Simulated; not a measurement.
These are the eigenvalues of the occupied orbitals of an atom or ion with whole-number occupations (eV). All-electron calculation, scalar-relativistic Kohn-Sham, PBE, spin-unpolarised, spherical densities, point nucleus. Program: a radial shooting solver on a logarithmic mesh with Libxc functionals.

| orbital | eigenvalue |
|---|---|
| 1s | -175026.1 |

Which element is it, and in what charge state? The configuration may be excited.

Answer. Z = 104, rutherfordium, charge +102: Rf102+ in [He]. The 1s level, -6432.1 hartree, gives Z - s = 113.4 by -(Z - s)^2/2, which with screening and relativity narrows Z to a few neighbours, and the depths must fix Z and the occupations together.

Run time: the run behind this took 0.02 s of wall time on one thread of Arm Neoverse V2. The host was shared with other jobs.
